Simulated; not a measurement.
Correlation energies from several functionals, in hartree. Species: Tc2+ [Kr] 4d5; Cr [Ar] 3d5 4s1; Ba+ [Xe] 6s1. Calculated with a radial shooting solver on a logarithmic mesh with Libxc functionals: non-relativistic Kohn-Sham, PBE, spin-polarised, spherical densities, point nucleus. Every spin shell is full or empty, so the densities are truly spherical. Functionals are evaluated on that one density, not self-consistently.

| functional | Tc2+ | Cr | Ba+ |
|---|---|---|---|
| PW92 | -3.8597 | -1.9372 | -5.3203 |
| PZ | -3.8516 | -1.9270 | -5.3209 |
| Wigner | -2.0909 | -1.1087 | -2.9144 |
| Chachiyo | -3.8028 | -1.9004 | -5.2529 |
| PBE | -2.1074 | -0.98345 | -2.9866 |
| LYP | -2.0263 | -1.0081 | -2.8078 |
| P86 | -2.3859 | -1.1169 | -3.3917 |
| PW91 | -2.2844 | -1.0736 | -3.2262 |
| AM05 | -3.5870 | -1.7754 | -4.9644 |
| SCAN | -2.0985 | -0.99195 | -2.9877 |

Run times: 3 timed runs behind this took 0.3 to 0.4 s of wall time each, on one thread (processor not recorded).
